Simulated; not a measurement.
Values are calculated unless marked as measured or tabulated.
Cf31+, 67 electrons, occupied as [Kr] 4d10 4f14 5s2 5p5. Code: a radial shooting solver on a logarithmic mesh with Libxc functionals. Model: scalar-relativistic Kohn-Sham, LDA (Slater exchange, VWN5 correlation), spin-polarised, spherical densities, finite nucleus; open shells are filled with parallel spins first (spin-orbit coupling, left out, can overturn this in heavy ions); Fermi nuclear charge, rms radius 5.84 fm (estimated from 0.836 A^(1/3) + 0.57 fm).

Normalised radial functions P(r) = r R(r), r in bohr:

r,4f down,5s down,5p up
0.0005831,0.0000,0.1455,0.0035
0.0007593,0.0000,0.1716,0.0053
0.0009808,0.0000,0.1999,0.0079
0.001277,0.0000,0.2317,0.0120
0.00165,0.0000,0.2640,0.0179
0.002148,0.0000,0.2968,0.0270
0.002797,0.0000,0.3258,0.0405
0.003613,0.0000,0.3455,0.0597
0.004705,0.0000,0.3498,0.0882
0.006078,0.0001,0.3295,0.1271
0.007914,0.0002,0.2722,0.1818
0.01022,0.0006,0.1721,0.2503
0.01331,0.0016,0.0187,0.3348
0.0172,0.0039,-0.1688,0.4205
0.02239,0.0096,-0.3672,0.4893
0.02892,0.0226,-0.5000,0.4991
0.03766,0.0522,-0.4852,0.3989
0.04865,0.1122,-0.2541,0.1572
0.06335,0.2325,0.1827,-0.2190
0.08249,0.4463,0.6160,-0.5824
0.1066,0.7675,0.6990,-0.6786
0.1387,1.1996,0.2040,-0.3041
0.1792,1.6230,-0.6039,0.4117
0.2334,1.8886,-1.0214,0.9544
0.3015,1.8246,-0.4428,0.6889
0.3925,1.4150,0.8177,-0.3814
0.5071,0.8560,1.6273,-1.3785
0.6603,0.3648,1.4150,-1.5203
0.8529,0.1045,0.6851,-0.9070
1.111,0.0162,0.1696,-0.2844
1.435,0.0013,0.0206,-0.0453
1.868,0.0000,0.0009,-0.0027

4f down: eigenvalue -1385.3 eV, 0 radial nodes, <r> = 0.307 bohr, 90 % of the charge inside 0.468 bohr. 5s down: eigenvalue -1210.7 eV, 4 radial nodes at r = 0.0137, 0.0573, 0.148, 0.333 bohr, <r> = 0.554 bohr, 90 % of the charge inside 0.773 bohr. 5p up: eigenvalue -1053.6 eV, 3 radial nodes at r = 0.0547, 0.156, 0.361 bohr, <r> = 0.606 bohr, 90 % of the charge inside 0.847 bohr.

The calculation behind this took 0.26 s of wall time on one thread (processor not recorded).
